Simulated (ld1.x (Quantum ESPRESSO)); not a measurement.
# Transferability test, RRKJ potential for Np

ld1.x (Quantum ESPRESSO) 7.5 input, shortened:

```
&input
   title='Np', zed=93., rel=0, dft='PBE', iswitch=3,
   config='[Rn] 5f3.5 6d1.5 7s2 7p0'
 /
 &inputp
   pseudotype=2, tm=.false., rho0=0.02, lloc=1,
   nlcc=.false.
 /
4
6S  1  0   2.00   0.00  2.40  2.40  0.0
6D  3  2   1.50   0.00  3.20  3.20  0.0
5F  4  3   3.50   0.00  1.55  1.55  0.0
6P  2  1   6.00   0.00  3.00  3.00  0.0
 &test
   configts(1)='5f3.5 6s2 6p6 6d1.5 7s2 7p0'
 /
```

Occupied shells without a wave of their own: 7s. They enter only through the test configuration that unscreens the potential.

Energies are relative to the spin-unpolarised reference configuration 5f3.5 6s2 6p6 6d1.5 7s2 7p0; without spin polarisation the order of configurations can differ from experiment. Not all tests gave a result: 1 of 7 tests not solved or not reliable. Left out of the table: 5f4 6s2 6p6 6d1 7s1 7p1 (solver errors, printed error -1.8 eV).

```json
{"valence configuration": "5f4 6s2 6p6 6d1 7s1 7p0", "charge": "+1", "ΔE all-electron (eV)": "1.588", "error AE − PS (meV)": "-137"}
{"valence configuration": "5f4 6s2 6p6 6d1 7s0 7p0", "charge": "+2", "ΔE all-electron (eV)": "11.961", "error AE − PS (meV)": "-365"}
{"valence configuration": "5f3 6s2 6p6 6d2 7s1 7p0", "charge": "+1", "ΔE all-electron (eV)": "10.772", "error AE − PS (meV)": "-148"}
{"valence configuration": "5f4 6s2 6p6 6d0 7s0 7p0", "charge": "+3", "ΔE all-electron (eV)": "31.259", "error AE − PS (meV)": "-534"}
{"valence configuration": "5f5 6s2 6p6 6d0 7s2 7p0", "charge": "0", "ΔE all-electron (eV)": "-9.985", "error AE − PS (meV)": "+72"}
```

What are ΔE and the potential's error for 5f4 6s2 6p6 6d1 7s2 7p0?

ΔE = -4.070 eV all-electron; the error (AE − PS) is +10 meV.

Levels in the configuration 5f4 6s2 6p6 6d0 7s0 7p0:

```
level  all-electron (eV)  pseudo (eV)
   5f            -33.284      -33.391
   6s            -58.860      -58.957
   6p            -44.477      -44.575
```

The 7s level has no wave, so the channel is fitted at the deeper level alone: the likely source of the large errors.

Cost: the run behind this needed 2.7 s (wall time) on one thread (processor not recorded).
